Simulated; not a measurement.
Results of a calculation; reference values are marked as such.
Species: Ce3+. Configuration: [Xe] 4f1. Code: a radial shooting solver on a logarithmic mesh with Libxc functionals. Model: scalar-relativistic Kohn-Sham, PBE, spin-polarised, spherical densities, point nucleus; open shells are filled with parallel spins first (spin-orbit coupling, left out, can overturn this in heavy ions).

Radial electron density D(r) = 4 pi r^2 rho(r):

```
   r/bohr * D(r) (the largest magnitude, 100, reaches the edge; | marks zero)
 0.001151 | *
 0.001329 | *
 0.001535 |  *
 0.001772 |   *
 0.002047 |    *
 0.002364 |     *
  0.00273 |       *
 0.003153 |        *
 0.003641 |           *
 0.004205 |             *
 0.004856 |                *
 0.005608 |                   *
 0.006477 |                       *
  0.00748 |                          *
 0.008708 |                              *
  0.01006 |                                  *
  0.01161 |                                     *
  0.01341 |                                       *
  0.01549 |                                         *
  0.01789 |                                         *
  0.02066 |                                        *
  0.02386 |                                      *
  0.02756 |                                     *
  0.03182 |                                    *
  0.03675 |                                    *
  0.04245 |                                       *
  0.04902 |                                           *
  0.05661 |                                                *
  0.06538 |                                                    *
  0.07551 |                                                      *
   0.0872 |                                                    *
   0.1007 |                                                *
   0.1163 |                                           *
   0.1343 |                                       *
   0.1551 |                                        *
   0.1792 |                                            *
   0.2069 |                                              *
   0.2389 |                                             *
    0.276 |                                      *
   0.3187 |                            *
   0.3681 |                   *
   0.4251 |                *
   0.4909 |                 *
   0.5669 |                   *
   0.6547 |                  *
   0.7562 |               *
   0.8803 |          *
    1.017 |      *
    1.174 |     *
    1.356 |    *
    1.566 |   *
    1.808 |  *
    2.089 | *
    2.412 |*
    2.786 *
    3.217 *
    3.715 *
    4.291 *
    4.955 *
    5.723 *
```

D(r) has 4 maxima, at r = 0.0172, 0.0761, 0.214, 0.595 bohr, and minima at 0.0329, 0.141, 0.435 bohr, inside which lie 1.95, 11.16, 29.02 electrons.

The run behind this needed 0.21 s of wall time on one thread (processor not recorded).
